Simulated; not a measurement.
The numbers below are computed, except where a source is named.
Md16+, configuration [Hg] 5f5.

Level of theory: Dirac Kohn-Sham, LDA (Slater exchange, Perdew-Wang correlation), spin-unpolarised, spherical densities, finite nucleus; open shells fill j = l - 1/2 first; Fermi nuclear charge, rms radius 5.89 fm (estimated from 0.836 A^(1/3) + 0.57 fm) (a radial shooting solver on a logarithmic mesh with Libxc functionals).

Energy parts (eV):
total: -971874.36
kinetic: 1260029.86
electron-nucleus: -2546724.53
Hartree: 329547.81
exchange-correlation: -14727.49

Orbitals (lengths in bohr, moments of r in powers of bohr):
\begin{tabular}{lrrr}
orbital & occ. & eigenvalue (eV) & <r^4> \\ \hline
1s1/2 & 2 & -145988.1 & 1.176e-07 \\
2s1/2 & 2 & -28549.30 & 0.00001513 \\
2p1/2 & 2 & -27684.59 & 8.335e-06 \\
2p3/2 & 4 & -21532.83 & 0.00001882 \\
3s1/2 & 2 & -7654.976 & 0.0005376 \\
3p1/2 & 2 & -7247.327 & 0.0004455 \\
3p3/2 & 4 & -5795.594 & 0.0008032 \\
3d3/2 & 4 & -5150.754 & 0.0004955 \\
3d5/2 & 6 & -4873.811 & 0.0005821 \\
4s1/2 & 2 & -2285.238 & 0.01040 \\
4p1/2 & 2 & -2094.018 & 0.01029 \\
4p3/2 & 4 & -1696.934 & 0.01731 \\
4d3/2 & 4 & -1394.207 & 0.01714 \\
4d5/2 & 6 & -1324.001 & 0.01963 \\
4f5/2 & 6 & -925.1673 & 0.01782 \\
4f7/2 & 8 & -905.4777 & 0.01898 \\
5s1/2 & 2 & -768.0012 & 0.1603 \\
5p1/2 & 2 & -687.3542 & 0.1808 \\
5p3/2 & 4 & -579.4888 & 0.2960 \\
5d3/2 & 4 & -459.1448 & 0.4045 \\
5d5/2 & 6 & -442.2753 & 0.4583 \\
6s1/2 & 2 & -336.2222 & 2.044 \\
5f5/2 & 5 & -301.2851 & 0.8817 \\
5f7/2 & 0 & -297.7637 & 0.9276 \\
\end{tabular}

The highest occupied level is 5f5/2 at -301.29 eV. The density falls to 0.001 e/bohr^3 at r = 2.08 bohr. For comparison, the ionisation energy in NIST's Atomic Spectra Database is 334 eV (theoretical). In exact Kohn-Sham theory the highest level is minus the ionisation energy, but local and semilocal functionals leave it too shallow, through self-interaction and a potential that decays too fast; potentials with the right tail come closer.

Beside tabulated values, note that spin-unpolarised runs miss the spin-polarisation part of the exchange energy of open shells.

Timing: the calculation behind this took 0.16 s (wall time) on one thread (processor not recorded).
